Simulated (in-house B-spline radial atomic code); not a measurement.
Checks on a self-consistent run for the dubnium ion Db²⁺, [Rn] 5f14 6d1 7s1 10g1. Method: Dirac-Hartree-Fock, average of configuration, Fermi nucleus of rms radius 5.95995 fm. Calculated with a B-spline radial code for spherical atoms.

| orbital | q | ε (Eh) | <1/r> | <r²> | small-component weight |
| --- | --- | --- | --- | --- | --- |
| 1s1/2 | 2 | -5955.88243 | 159.104 | 0.000175785 | 0.17484 |
| 2s1/2 | 2 | -1182.32691 | 41.6488 | 0.00252672 | 0.042428 |
| 2p1/2 | 2 | -1145.34458 | 41.7861 | 0.00167869 | 0.042775 |
| 2p3/2 | 4 | -866.86792 | 26.5993 | 0.00282785 | 0.03383 |
| 3s1/2 | 2 | -315.10051 | 14.8415 | 0.016501 | 0.014827 |
| 3p1/2 | 2 | -297.96537 | 14.7818 | 0.0145968 | 0.014832 |
| 3p3/2 | 4 | -231.10290 | 10.7554 | 0.0205575 | 0.012208 |
| 3d3/2 | 4 | -204.86534 | 10.6361 | 0.0152053 | 0.012064 |
| 3d5/2 | 6 | -192.63578 | 9.95338 | 0.0167473 | 0.011468 |
| 4s1/2 | 2 | -89.08279 | 6.33668 | 0.0746945 | 0.0056267 |
| 4p1/2 | 2 | -80.95612 | 6.23536 | 0.0732536 | 0.0055357 |
| 4p3/2 | 4 | -62.21916 | 4.89452 | 0.0974139 | 0.0045835 |
| 4d3/2 | 4 | -49.56346 | 4.71634 | 0.0938728 | 0.0043434 |
| 4d5/2 | 6 | -46.32804 | 4.47442 | 0.101087 | 0.0041204 |
| 5s1/2 | 2 | -22.86407 | 2.86544 | 0.302305 | 0.0019727 |
| 5p1/2 | 2 | -19.33464 | 2.75391 | 0.319472 | 0.0018662 |
| 5p3/2 | 4 | -14.32694 | 2.24793 | 0.42254 | 0.0015002 |
| 4f5/2 | 6 | -29.68225 | 4.23824 | 0.0890748 | 0.0037519 |
| 4f7/2 | 8 | -28.76903 | 4.14796 | 0.092308 | 0.0036593 |
| 5d3/2 | 4 | -9.11921 | 2.02854 | 0.500013 | 0.0012647 |
| 5d5/2 | 6 | -8.36807 | 1.9301 | 0.541125 | 0.0011799 |
| 6s1/2 | 2 | -4.64647 | 1.21906 | 1.40689 | 0.0005137 |
| 6p1/2 | 2 | -3.41528 | 1.11334 | 1.65979 | 0.00043975 |
| 6p3/2 | 4 | -2.47660 | 0.888586 | 2.38691 | 0.00030095 |
| 5f5/2 | 6 | -2.36742 | 1.49354 | 0.903926 | 0.00074783 |
| 5f7/2 | 8 | -2.23688 | 1.45104 | 0.957079 | 0.00071217 |
| 6d3/2 | 0.4 | -1.22712 | 0.64237 | 4.45635 | 0.00015729 |
| 6d5/2 | 0.6 | -1.18171 | 0.608293 | 4.8677 | 0.00014075 |
| 7s1/2 | 1 | -1.15144 | 0.472281 | 8.03119 | 9.1056e-05 |
| 10g7/2 | 0.44444 | -0.04513 | 0.0302896 | 2433.42 | 1.2222e-06 |
| 10g9/2 | 0.55556 | -0.04513 | 0.0302998 | 2432.87 | 1.223e-06 |

Electron-electron repulsion V_ee = 13773.8612 hartree.

(1) What total energy follows from the eigenvalues?

(2) Does the Dirac virial theorem hold?

(3) What diamagnetic shielding (Lamb formula) and susceptibility (Langevin formula) do the radii give?

## Answers

(1) The eigenvalues count the repulsion twice, so E = Σqε - V_ee = -25922.738 - 13773.861 = -39696.599 hartree; the run printed -39696.599.

(2) For a point nucleus E = -2c²Σq·w, with w the small-component weight. Here Σq·w = 1.0545 and c = 137.0360, so the ratio E/(-2c²Σq·w) is 1.002320; the finite nucleus accounts for the departure from 1.

(3) σ = (α²/3)Σq<1/r> = 1014.89/(3·137.036²) = 18015 ppm, and χ = -0.79199×10⁻⁶·Σq<r²> = -1969×10⁻⁶ cm³/mol with Σq<r²> = 2486.1 bohr². Both are non-relativistic formulas without the paramagnetism of open shells; for so heavy an element the full relativistic shielding is larger by tens of per cent and can be twice as large.

The run behind this took 7.8 s (wall time) on one thread (processor not recorded).
